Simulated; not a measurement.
Values are calculated unless marked as measured or tabulated.
All-electron atom: Ts I in [Rn] 5f14 6d10 7s2 7p5 (a chosen configuration; the ground configuration is not known).

Level of theory: scalar-relativistic Kohn-Sham, PBEsol, spin-polarised, spherical densities, point nucleus; open shells are filled with parallel spins first (spin-orbit coupling, left out, can overturn this in heavy ions) (a radial shooting solver on a logarithmic mesh with Libxc functionals).

Energy parts (eV):
| part | energy |
|---|---|
| total | -1446906.10 |
| kinetic | 2072621.96 |
| electron-nucleus | -4002434.04 |
| Hartree | 502940.61 |
| exchange-correlation | -20034.62 |

Orbitals (lengths in bohr, moments of r in powers of bohr; <r^-3> diverges for s and p1/2; r(90%) holds 90 % of the orbital's charge):
orbital  occ.  eigenvalue (eV)      <r^2>  r(90%)  <r^-3>
1s up       1        -220189.5  0.0001161  0.0171       -
1s down     1        -220189.4  0.0001161  0.0171       -
2s up       1        -45951.19   0.001683  0.0594       -
2s down     1        -45951.18   0.001683  0.0594       -
2p up       3        -32802.05   0.001901  0.0647  145100
2p down     3        -32802.04   0.001901  0.0647  145100
3s up       1        -12445.05    0.01114   0.146       -
3s down     1        -12445.05    0.01114   0.146       -
3p up       3        -8971.270    0.01424   0.166   38980
3p down     3        -8971.263    0.01424   0.166   38980
3d up       5        -7157.418    0.01229   0.159    3161
3d down     5        -7157.412    0.01229   0.159    3161
4s up       1        -3647.071    0.04981   0.300       -
4s down     1        -3647.063    0.04981   0.300       -
4p up       3        -2530.428    0.06635   0.348   11540
4p down     3        -2530.420    0.06635   0.348   11540
4d up       5        -1842.133    0.07179   0.367   887.9
4d down     5        -1842.124    0.07179   0.367   887.9
4f up       7        -1227.511    0.06413   0.358   208.3
4f down     7        -1227.503    0.06413   0.358   208.3
5s up       1        -1000.303     0.1890   0.577       -
5s down     1        -1000.287     0.1890   0.577       -
5p up       3        -625.2825     0.2644   0.686    3420
5p down     3        -625.2677     0.2644   0.686    3420
5d up       5        -369.9414     0.3349   0.781   236.2
5d down     5        -369.9232     0.3349   0.781   236.2
5f up       7        -139.7601     0.4514   0.931   43.06
5f down     7        -139.7359     0.4513   0.931   43.06
6s up       1        -210.2214     0.7383    1.14       -
6s down     1        -210.1822     0.7383    1.14       -
6p up       3        -102.9135      1.172    1.45   775.6
6p down     3        -102.8768      1.171    1.45   775.7
6d up       5         -31.1106      2.076    1.98   37.20
6d down     5         -30.9959      2.064    1.97   37.38
7s up       1         -25.4617      3.843    2.65       -
7s down     1         -25.1179      3.813    2.64       -
7p up       3          -6.4194      9.213    4.21   79.25
7p down     2          -5.8880      9.368    4.26   79.14

The highest occupied level is 7p down at -5.888 eV. Spin moment in Bohr magnetons: 1.

Time and hardware: the calculation behind this took 0.57 s (wall time) on one thread (processor not recorded).
